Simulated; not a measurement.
Cu(AsH3)(OMe) (CH₆AsCuO). The state is a singlet with charge 0. Geometry r2SCAN-D4/def2-SVP; atoms count from 1.

| atom | x (Å) | y (Å) | z (Å) |
| --- | --- | --- | --- |
| Cu1 | -0.334 | -0.074 | -0.381 |
| As2 | -0.321 | 1.417 | -2.020 |
| H3 | -0.431 | 2.891 | -1.695 |
| H4 | -1.374 | 1.395 | -3.108 |
| H5 | 0.878 | 1.535 | -2.938 |
| O6 | -0.416 | -1.307 | 0.883 |
| C7 | 0.330 | -1.426 | 2.039 |
| H8 | 1.425 | -1.554 | 1.863 |
| H9 | 0.011 | -2.319 | 2.621 |
| H10 | 0.232 | -0.559 | 2.735 |

(1) Estimate the Mulliken populations from the PBE0/def2-TZVP orbitals of the program.

(2) And the Mayer bond orders between heavy atoms (over 0.3)?

Results:

(1) 
```json
{"atom": "Cu1", "charge (e)": "-0.01", "d electrons": "9.82"}
{"atom": "As2", "charge (e)": "0.10", "d electrons": "–"}
{"atom": "H3", "charge (e)": "0.10", "d electrons": "–"}
{"atom": "H4", "charge (e)": "0.10", "d electrons": "–"}
{"atom": "H5", "charge (e)": "0.10", "d electrons": "–"}
{"atom": "O6", "charge (e)": "-0.51", "d electrons": "–"}
{"atom": "C7", "charge (e)": "-0.12", "d electrons": "–"}
{"atom": "H8", "charge (e)": "0.08", "d electrons": "–"}
{"atom": "H9", "charge (e)": "0.09", "d electrons": "–"}
{"atom": "H10", "charge (e)": "0.08", "d electrons": "–"}
```
Mulliken values depend strongly on the basis.

(2) Cu1–As2 0.96 (2.22 Å); Cu1–O6 0.93 (1.77 Å); O6–C7 1.00 (1.38 Å).
